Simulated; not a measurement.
`C[O][Zr]([OH])([NH]C(C)(C)C)[O]C` + `CCC(=O)O` → `CCC(=O)OC` + `C[O][Zr]([OH])([NH]C(C)C)[O]C`  (substitution at a C–C bond)

Calculated with an electronic-structure code (gas phase, PBE0-D4/def2-TZVP geometries, no zero-point term in ΔE). CCSD(T)/CBS adds triple-zeta CCSD(T) − MP2 to the extrapolated MP2 energy (def2 sets, frozen cores). Functionals use def2-TZVPP. HSE06 is defined as in plane-wave codes. def2 core potentials past Kr. For Zr outer-core shells are correlated without core-valence functions, which leaves a few kJ/mol of doubt a bond. Each species was taken in one conformer, which may not be the lowest.

**Question.** Is it downhill or uphill in electronic energy at CCSD(T)/CBS, and by how much? (An estimate is asked.)

**Answer.** The program gave: Uphill: ΔE = +0.60 eV.

**Question.** What do these levels give: LDA (SPW92), BLYP-D4, B97M-V, PBE0-D4, r2SCAN0-D4, HSE06-D4, CAM-B3LYP-D4, B2PLYP, r2SCAN, CAM-B3LYP, LC-ωPBE, CCSD(T)/def2-SVP? (An estimate is asked.)

**Answer.** The program gave: LDA (SPW92) 0.58, BLYP-D4 0.48, B97M-V 0.56, PBE0-D4 0.56, r2SCAN0-D4 0.57, HSE06-D4 0.56, CAM-B3LYP-D4 0.50, B2PLYP 0.50, r2SCAN 0.53, CAM-B3LYP 0.46, LC-ωPBE 0.53, CCSD(T)/def2-SVP 0.60 eV.

Largest T1 diagnostic among the species: 0.015.

In def2-TZVPP, CCSD(T) changes the Hartree–Fock value by +0.20 eV (the triples alone add +0.02 eV) and MP2 changes it by +0.27 eV. From BLYP to BHLYP (50 % exact exchange), in def2-TZVPP and without D4, ΔE moves by +0.07 eV. Leaving LDA and LC-ωPBE aside and taking each functional with its dispersion term where it has one, the values, not all of them listed here, spread over 0.11 eV, from BLYP-D4 to PBE-QIDH. LDA lies +0.10 eV from PBE without D4.

Wall-clock times of runs on species here (11 to 28 atoms): BLYP-D4/def2-TZVPP single point (4 runs), 1.6 to 12 s each on 2 to 10 threads, plus one NVIDIA H100 GPU for 2 of the runs; PBE0-D4/def2-TZVP vibrational analysis (2 runs), 1.8 to 2.1 min each on 2 to 4 threads, plus one NVIDIA H100 GPU for one of the runs. They ran on AMD EPYC 7R13 or Arm Neoverse V1 (where recorded). Some hosts and some GPUs were shared, and the program was a development build.
